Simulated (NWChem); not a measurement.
CH4O4Si; SMILES O=C[Si](O)(O)O

```xyz
10

O      0.0097    -2.3147     0.0938
C      0.5666    -1.3420     0.5847
Si     0.0060     0.3915    -0.0172
O      1.3560     1.0659    -0.6741
O     -1.2315     0.0383    -1.0511
O     -0.5583     1.4076     1.1601
H      1.3676    -1.4992     1.3427
H      1.3209     2.0106    -0.8824
H     -1.2579    -0.9213    -1.2182
H     -1.5215     1.4048     1.2602
```
Atoms are numbered in this order, from 1.

All runs: NWChem. Medium grid unless said otherwise, to which SCAN and Minnesota functionals are sensitive. Geometry: optimised at B3LYP/6-31G* (spherical d). Hybrids' shares of exact exchange are those that their runs print; pure functionals count as 0. The functionals differ in more than this share.

| row | share of exact exchange | highest occupied level (eV) |
|---|---|---|
| PBE/def2-SVP | 0.00 | -5.54 |
| KT2/def2-SVP | 0.00 | -5.75 |
| B3LYP/def2-SVP | 0.20 | -6.91 |
| B97-2/def2-SVP | 0.21 | -6.94 |
| MPW1K/def2-SVP | 0.43 | -8.43 |
| M05-2X/def2-SVP | 0.56 | withheld |

Problem. Fit a straight line of the last column on the one before it, predict the withheld value, and compare with the run.

Solution. 
1. Means of the 5 shown rows: x = 0.168, y = -6.714. Slope Σ(x − x̄)(y − ȳ)/Σ(x − x̄)² = -0.8245/0.1279 = -6.448; intercept -5.631.
2. The shown rows scatter about the line by 0.071 (root mean square); the largest residual is -0.12, at KT2/def2-SVP.
3. At x = 0.56 (M05-2X/def2-SVP; beyond the shown range) the line gives -9.24.
4. The run gives -8.74, +0.50 from the line, 7.0 times the scatter.
